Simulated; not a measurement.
Reactions of C₂H₆Ge₂ (`[GeH3][C]#[C][GeH3]`).

Calculated with an electronic-structure code (gas phase, PBE0-D4/def2-TZVP geometries, no zero-point term in ΔE). CBS: MP2 limit from def2 TZ/QZ plus the TZ coupled-cluster correction, frozen cores. This one scheme is used for every species. For Br, Ge, Se outer-core shells are correlated without core-valence functions, which leaves a few kJ/mol of doubt a bond. Scalar relativity is left out up to krypton. Each species was taken in one conformer, which may not be the lowest.

```tsv
reaction	HF/CBS(def2) (eV)
`[GeH3][C]#[C][GeH3]` + `CNBO` → `CN[BH][GeH3]` + `OC#[C][GeH3]`	2.57
`[GeH3][C]#[C][GeH3]` + `NC#CO` → `NC#C[O][GeH3]` + `C#[C][GeH3]`	-0.23
`[GeH3][C]#[C][GeH3]` + `CS[SiH2]O` → `O[SiH2][S][GeH3]` + `CC#[C][GeH3]`	-0.72
`[GeH3][C]#[C][GeH3]` + `C=C[SiH2]S` → `C=C[SiH2][S][GeH3]` + `C#[C][GeH3]`	-0.23
`[GeH3][C]#[C][GeH3]` + `[GeH3][SiH2][SiH2][SiH2][GeH3]` → `[GeH3][SiH2][SiH2][SiH2][GeH2][GeH3]` + `C#[C][GeH3]`	-0.01
`[GeH3][C]#[C][GeH3]` + `CC(F)Br` → `C[CH]([GeH3])Br` + `FC#[C][GeH3]`	1.19
`[GeH3][C]#[C][GeH3]` + `[SiH3][SeH]` → `[SiH3][Se][GeH3]` + `C#[C][GeH3]`	-0.43
`[GeH3][C]#[C][GeH3]` + H₂ → GeH₄ + `C#[C][GeH3]`	-0.21
`[GeH3][C]#[C][GeH3]` + `N[SiH2][SiH3]` → `[SiH3][SiH2][NH][GeH3]` + `C#[C][GeH3]`	0.07
```

Problem. Give the CCSD(T)/CBS values in the same order. (An estimate is asked.)

Solution. The calculation gave: 2.36, -0.13, -0.68, -0.35, -0.24, 1.02, -0.47, -0.01, 0.08 eV.

Largest T1 diagnostic: 0.013, for `[GeH3][SiH2][SiH2][SiH2][GeH3]`.

Wall times of runs on species here (2 to 20 atoms): PBE0-D4/def2-TZVP relaxation (23 runs), 0.15 s to 2.6 min each on 2 to 4 threads, plus one NVIDIA H100 GPU for 4 of the runs; PBE0-D4/def2-TZVP vibrational analysis (15 runs), 0.15 s to 3.6 min each on 2 to 4 threads, plus one NVIDIA H100 GPU for one of the runs. They ran on various AMD EPYC, Arm Neoverse and Intel Xeon processors (where recorded). Some hosts and some GPUs were shared, so the times are rough. The program was a development build.
